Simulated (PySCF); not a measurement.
Species: W(NCMe)(CO)5, C7H3NO5W (singlet state).
Structure used (PBE0-D3(BJ)/def2-SVP), in Å, numbered top down from 1:
```
atom  x, y, z in Å
W1    -0.003    0.003   -1.192
N2     0.002   -0.003    0.985
C3     0.002   -0.005    2.142
C4     0.001   -0.008    3.589
H5    -0.731   -0.738    3.965
H6    -0.266    0.989    3.968
H7     0.998   -0.277    3.967
C8    -0.007    0.006   -3.201
O9    -0.009    0.006   -4.352
C10    2.062   -0.009   -1.213
O11    3.207   -0.015   -1.254
C12   -2.067    0.016   -1.207
O13   -3.212    0.024   -1.243
C14    0.010    2.067   -1.204
O15    0.016    3.212   -1.235
C16   -0.014   -2.061   -1.209
O17   -0.018   -3.206   -1.245
```

Method: TDDFT CAM-B3LYP/def2-SVPD, vertical, gas phase, core orbitals frozen in the response, def2 core potentials past Kr (PySCF). Spin–orbit coupling is left out.

Frontier orbitals with the atoms that hold most of them (Löwdin shares over 4%, at most four atoms; ? is withheld):

```
orbital  ε (eV)                               atoms
 HOMO-3  -12.41    N2 29%, C3 18%, C16 10%, C14 10%
 HOMO-2   -7.51      W1 48%, C16 7%, C12 7%, C14 7%
 HOMO-1   -7.13        W1 48%, C8 9%, O9 8%, C14 6%
   HOMO   -7.13        W1 48%, C8 9%, O9 8%, C10 6%
   LUMO       ?                                   ?
 LUMO+1   -0.19  C16 14%, C14 14%, O17 10%, O15 10%
 LUMO+2   -0.19  C10 14%, C12 14%, O13 10%, O11 10%
```

Task: Which atoms hold the LUMO, and with what shares?

Result: W1 (bonded to 5 C and N) 12%; C16 (bonded to O and W) 11%; C10 (bonded to O and W) 11%; C14 (bonded to O and W) 11%. By element: carbon 33% or more, tungsten 12%.

Task: What is the LUMO energy, and the HOMO–LUMO gap?

Result: ε(LUMO) = -0.70 eV; the gap is 6.42 eV (0.2361 hartree).

Within 0.005 eV of a neighbour in this list lie HOMO-1/HOMO and LUMO+1/LUMO+2 (point group found: Cs); within a degenerate set the shares of single atoms can hang on how the components are chosen.

Task: How does S1 compare with the orbital gap of 6.42 eV?

Result: S1 is at 3.22 eV (f = 0.013), 3.20 eV below the gap, made of HOMO→LUMO (82%), HOMO-2→LUMO+2 (14%). Without the coupling terms of the response equations the lowest excitation would equal the gap.

For S1 the Löwdin share of tungsten is 48% in HOMO and 12% in LUMO.

Next come S2 at 3.22 eV (f 0.013), HOMO-1→LUMO (82%), HOMO-2→LUMO+1 (14%); S3 at 3.26 eV (f 0.0000), HOMO-2→LUMO (81%); S4 at 3.38 eV (f 0.0000), HOMO→LUMO+1 (36%), HOMO-1→LUMO+2 (35%), HOMO-1→LUMO+1 (14%); S5 at 3.50 eV (f 0.0000), HOMO-1→LUMO+1 (38%), HOMO→LUMO+2 (38%), HOMO-2→LUMO (17%).

Time and hardware: the TDDFT CAM-B3LYP/def2-SVPD run behind this (17 atoms in its input) took 5.4 min (wall time) on 2 threads of Intel Xeon at 2.5 GHz, with a peak memory of 2.7 GiB. The host was shared with other jobs.
